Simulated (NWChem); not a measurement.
Species: C3H4F2O; SMILES C1[C@H](O)C1(F)F

```xyz
10

O      0.2730     1.8975     0.4135
C     -0.5518     0.7771     0.3608
C     -0.9019     0.1258    -1.0031
C      0.0104    -0.5357    -0.0382
F     -0.3471    -1.6777     0.5864
F      1.3449    -0.5510    -0.3210
H      1.1880     1.5949     0.2902
H     -1.3399     0.7912     1.1100
H     -1.9007    -0.2823    -1.1281
H     -0.4525     0.5710    -1.8866
```
Atoms are numbered in this order, from 1.

Results from NWChem. Medium grid unless said otherwise, to which SCAN and Minnesota functionals are sensitive. All runs use the structure optimised with B3LYP/6-31G* (spherical d).

Order these by “highest occupied level (eV)”, lowest first: B3LYP/def2-SVP; M06-2X/def2-SVP; Hartree-Fock/def2-SVP; PBE/def2-SVP.

Hartree-Fock/def2-SVP (-11.65), M06-2X/def2-SVP (-9.25), B3LYP/def2-SVP (-7.47), PBE/def2-SVP (-6.09)
